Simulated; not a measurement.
Ra II, 87 electrons, occupied as [Rn] 7s1 (the NIST ground configuration).

Calculated with a radial shooting solver on a logarithmic mesh with Libxc functionals: Dirac Kohn-Sham, PBE, spin-unpolarised, spherical densities, finite nucleus; Fermi nuclear charge, rms radius 5.7211 fm.

Energy parts (hartree):
total: -25038.5221
kinetic: 29959.5704
electron-nucleus: -63988.8779
Hartree: 9432.1711
exchange-correlation: -441.3857

Orbitals (lengths in bohr, moments of r in powers of bohr; r(90%) holds 90 % of the orbital's charge):
| orbital | occ. | eigenvalue (hartree) | r(90%) |
|---|---|---|---|
| 1s1/2 | 2 | -3818.466 | 0.0269 |
| 2s1/2 | 2 | -701.2548 | 0.0954 |
| 2p1/2 | 2 | -675.7194 | 0.0829 |
| 2p3/2 | 4 | -562.7170 | 0.0957 |
| 3s1/2 | 2 | -174.0733 | 0.232 |
| 3p1/2 | 2 | -162.3665 | 0.224 |
| 3p3/2 | 4 | -136.6449 | 0.248 |
| 3d3/2 | 4 | -117.6130 | 0.223 |
| 3d5/2 | 6 | -112.2782 | 0.229 |
| 4s1/2 | 2 | -42.85103 | 0.493 |
| 4p1/2 | 2 | -37.62951 | 0.497 |
| 4p3/2 | 4 | -31.08184 | 0.547 |
| 4d3/2 | 4 | -22.62778 | 0.561 |
| 4d5/2 | 6 | -21.41128 | 0.576 |
| 4f5/2 | 6 | -10.34641 | 0.602 |
| 4f7/2 | 8 | -10.04396 | 0.610 |
| 5s1/2 | 2 | -9.06753 | 1.04 |
| 5p1/2 | 2 | -7.12334 | 1.10 |
| 5p3/2 | 4 | -5.68775 | 1.21 |
| 5d3/2 | 4 | -2.85935 | 1.44 |
| 5d5/2 | 6 | -2.65546 | 1.48 |
| 6s1/2 | 2 | -1.48314 | 2.39 |
| 6p1/2 | 2 | -0.96858 | 2.76 |
| 6p3/2 | 4 | -0.76020 | 3.13 |
| 6d3/2 | 0 | -0.23180 | 5.37 |
| 6d5/2 | 0 | -0.21953 | 5.60 |
| 7s1/2 | 1 | -0.28267 | 6.20 |
| 7p1/2 | 0 | -0.18874 | 7.64 |
| 7p3/2 | 0 | -0.16520 | 8.39 |

The highest occupied level is 7s1/2 at -7.692 eV. The density falls to 0.001 e/bohr^3 at r = 4.78 bohr. The electron density at the nucleus is 4.434e+06 e/bohr^3.

Time and hardware: the calculation behind this took 0.34 s of wall time on one thread (processor not recorded).
